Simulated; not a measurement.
All-electron atom: Ca4+ in [Ne] 3s2 3p4. Method: scalar-relativistic Kohn-Sham, MS2 meta-GGA, spin-polarised, spherical densities, finite nucleus; open shells are filled with parallel spins first; meta-GGA in the generalised Kohn-Sham scheme; Fermi nuclear charge, rms radius 3.4776 fm; computed with a radial shooting solver on a logarithmic mesh with Libxc functionals.

Radial electron density D(r) = 4 pi r^2 rho(r):

```
   r/bohr * D(r) (the largest magnitude, 24.5, reaches the edge; | marks zero)
 0.008303 |       *
 0.009362 |        *
  0.01056 |          *
   0.0119 |             *
  0.01342 |               *
  0.01513 |                  *
  0.01692 |                      *
  0.01908 |                         *
  0.02151 |                             *
  0.02426 |                                 *
  0.02735 |                                      *
  0.03083 |                                          *
  0.03477 |                                             *
   0.0392 |                                                *
   0.0442 |                                                   *
  0.04983 |                                                    *
  0.05618 |                                                    *
  0.06335 |                                                   *
  0.07142 |                                                *
  0.08053 |                                             *
   0.0908 |                                          *
   0.1024 |                                       *
   0.1154 |                                     *
   0.1301 |                                     *
   0.1467 |                                       *
   0.1654 |                                          *
   0.1865 |                                               *
   0.2103 |                                                   *
   0.2371 |                                                      *
   0.2674 |                                                      *
   0.3015 |                                                   *
   0.3399 |                                             *
   0.3832 |                                     *
   0.4321 |                             *
   0.4872 |                     *
   0.5493 |               *
   0.6193 |            *
   0.6983 |            *
    0.781 |            *
   0.8806 |             *
   0.9929 |              *
    1.119 |             *
    1.262 |          *
    1.423 |       *
    1.605 |    *
    1.809 |  *
     2.04 | *
      2.3 |*
    2.593 *
    2.924 *
    3.297 *
    3.717 *
    4.191 *
```

D(r) has 3 maxima, at r = 0.0527, 0.255, 0.962 bohr, and minima at 0.123, 0.682 bohr, inside which lie 2.15, 10.39 electrons.

Time and hardware: the run behind this took 0.1 s of wall time on one thread (processor not recorded).
